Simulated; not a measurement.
Values are calculated unless marked as measured or tabulated.
Q: Ionisation of Lr, [Rn] 5f14 7s2 7p1, to Lr+, [Rn] 5f14 7s2, under several functionals. Non-relativistic Kohn-Sham, spin-unpolarised, spherical densities, point nucleus; a radial shooting solver on a logarithmic mesh with Libxc functionals. The NIST Atomic Spectra Database gives 4.96 eV (measured). Rank these functionals by the error of their Delta-SCF ionisation energy: AM05; OLYP; exchange-only B88; PBE; exchange-only PBE; Tao-Mo meta-GGA; exchange-only LDA; SOGGA; B86b exchange with PBE correlation.

A: From best to worst: B86b exchange with PBE correlation 4.342 eV (-0.618); PBE 4.332 eV (-0.628); Tao-Mo meta-GGA 4.332 eV (-0.628); AM05 4.286 eV (-0.674); SOGGA 4.279 eV (-0.681); OLYP 4.128 eV (-0.832); exchange-only PBE 3.730 eV (-1.230); exchange-only B88 3.718 eV (-1.242); exchange-only LDA 3.618 eV (-1.342). Relativity is left out here, which matters for elements this heavy. Spin polarisation and multiplet splitting are left out, so open shells lie too high by an amount that depends on their filling.

Beside tabulated values, note that spin-unpolarised runs miss the spin-polarisation part of the exchange energy of open shells.

Cost: 18 timed runs behind this needed 0.14 to 0.18 s of wall time each (median 0.16 s), on one thread (processor not recorded).
